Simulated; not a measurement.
`[OH][Al]1[CH2][CH2]1` + `[SiH3][BH][AlH][SiH3]` → `[SiH3][AlH][Al]1[CH2][CH2]1` + `OB[SiH3]`  (redistribution)

Isolated molecules relaxed with PBE0-D4/def2-TZVP; ΔE leaves out vibrations. CCSD(T)/CBS adds triple-zeta CCSD(T) − MP2 to the extrapolated MP2 energy (def2 sets, frozen cores). Functionals use def2-TZVPP. B3LYP here is the variant with VWN-RPA as its local correlation; programs differ in this. One conformer a species, not always the lowest.

`[OH][Al]1[CH2][CH2]1`:

Cartesian coordinates in Å:
```
O 0.708 -0.210 2.484
Al 0.219 -0.092 0.873
C -0.956 -0.450 -0.558
C 0.334 0.454 -0.935
H 1.502 0.195 2.829
H -0.987 -1.407 -1.076
H -1.906 0.066 -0.689
H 1.003 -0.015 -1.656
H 0.083 1.459 -1.272
```

`[SiH3][BH][AlH][SiH3]`:

```xyz
12

Si   -1.623    1.094   -1.593
B    -1.441   -0.350   -0.209
Al    0.355   -1.364    0.170
Si    2.062   -0.334    1.621
H    -0.578    1.073   -2.654
H    -2.955    1.128   -2.258
H    -1.452    2.368   -0.828
H    -2.417   -0.515    0.470
H     0.689   -2.761   -0.521
H     1.590    0.917    2.279
H     3.275    0.015    0.825
H     2.495   -1.271    2.698
```

`[SiH3][AlH][Al]1[CH2][CH2]1`:

```xyz
13

Si    3.240   -0.059    0.865
Al    1.063   -1.182    1.062
Al   -0.968   -0.244   -0.088
C    -2.226    0.073   -1.548
C    -2.546    0.887   -0.299
H     4.212   -0.927    0.136
H     3.153    1.231    0.123
H     3.825    0.231    2.206
H     0.944   -2.519    1.917
H    -2.933   -0.710   -1.814
H    -1.891    0.627   -2.421
H    -3.457    0.626    0.234
H    -2.416    1.965   -0.372
```

`OB[SiH3]`:

Z-matrix (Å, degrees):
```
Si
B 1 2.027
H 1 1.492 2 109.6
H 1 1.488 2 113.7 3 -121.5
H 1 1.492 2 109.6 3 117.0
O 2 1.350 1 119.4 3 121.3
H 2 1.206 1 121.4 3 -58.6
H 6 0.962 2 113.7 1 -180.0
```

CCSD(T)/CBS gives -61.6 kJ/mol.

Q: Another level gave -60.1 kJ/mol. Which?
A. CCSD(T)/def2-TZVPP
B. B3LYP/def2-TZVPP
C. ωB97X-V/def2-TZVPP
D. PBE0/def2-TZVPP

A: C. ωB97X-V -60.1, B3LYP -70.8, PBE0 -80.1, CCSD(T)/def2-TZVPP -66.6 kJ/mol.

Largest T1 diagnostic among the species: 0.017.

In def2-TZVPP, CCSD(T) changes the Hartree–Fock value by −13.5 kJ/mol (the triples alone add −5.7 kJ/mol) and MP2 changes it by −8.6 kJ/mol. From PBE to PBE0 (25 % exact exchange), in def2-TZVPP and without D4, ΔE moves by +8.9 kJ/mol.

CCSD(T)/CBS has its own doubt, a few kJ/mol and more with outer-core shells, so smaller differences from it don't rank the levels.

Wall-clock times of runs on species here (8 to 13 atoms): PBE0-D4/def2-TZVPP single point (4 runs), 1.3 to 4.9 s each; wB97X-V/def2-TZVPP single point (4 runs), 3.1 to 13 s each; PBE0-D4/def2-TZVP relaxation (4 runs), 12 to 72 s each; PBE0-D4/def2-TZVP vibrational analysis (3 runs), 52 s to 3.7 min each; CCSD(T)/def2-TZVPP single point (4 runs), 21 s to 3.4 min each. They ran on 2 to 4 threads of AMD EPYC 9R45 or Arm Neoverse V1 (where recorded). Some hosts were shared, and the program was a development build.
